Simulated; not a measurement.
Input (HF/def2-TZVPPD):
A basis named .json is the Basis Set Exchange file of that set.

Input:
```yaml
crystal:
  periodic: [false, false, false]
  atoms:
    - {symbol: Zn, position_ang: [-0.00008980, 0.00825935, 0.00149559]}
    - {symbol: O, position_ang: [1.15322027, 0.17235594, -1.33933898]}
    - {symbol: H, position_ang: [1.89052631, 0.76562089, -1.16732344]}
    - {symbol: O, position_ang: [-1.15147916, -0.33250027, 1.31034033]}
    - {symbol: H, position_ang: [-1.90176129, 0.26775330, 1.35444500]}
basis:
  gaussian:
    orbitals: def2-TZVPPD.json
hamiltonian:
  xc: hf
total_charge: 1
magnetization: {spin_polarized: true, initial_magnetization: 1}
```

End of the output:

```
1233 factors; their error is unknown
mean field: 0.77 GiB planned
mean field evaluation 1: about -52466.5518 eV, gradient 4.6e1 eV
mean field evaluation 2: about -52470.5590 eV, gradient 3.4e1 eV
mean field evaluation 4: about -52473.7915 eV, gradient 2.5e0 eV
mean field evaluation 8: about -52473.8519 eV, gradient 1.3e-1 eV
mean field evaluation 16: about -52474.4142 eV, gradient 1.2e-2 eV
mean field evaluation 32: about -52475.7108 eV, gradient 2.1e-5 eV
mean field evaluation 64: about -52475.4162 eV, gradient 7.8e-1 eV
mean field evaluation 96: about -52474.9723 eV, gradient 8.5e-1 eV
mean field evaluation 128: about -52474.4063 eV, gradient 1.3e0 eV
mean field evaluation 160: about -52474.4141 eV, gradient 1.5e-2 eV
mean field -52475.71084592 eV, -1928.4468042731 hartree, gradient 3.0e-5 eV, S^2 0.756990; 4 other end points of the search recorded, 0 dependent functions left out
reference -52475.71084592 eV, -1928.4468042731 hartree; 24, 23 occupied and 157, 158 virtual orbitals, 1233 factors
Total energy: -52475.71084592 eV, -1928.4468042731 hartree
```

This state (charge 1, doublet) is run at the relaxed geometry of the species with charge 0 and multiplicity 1.
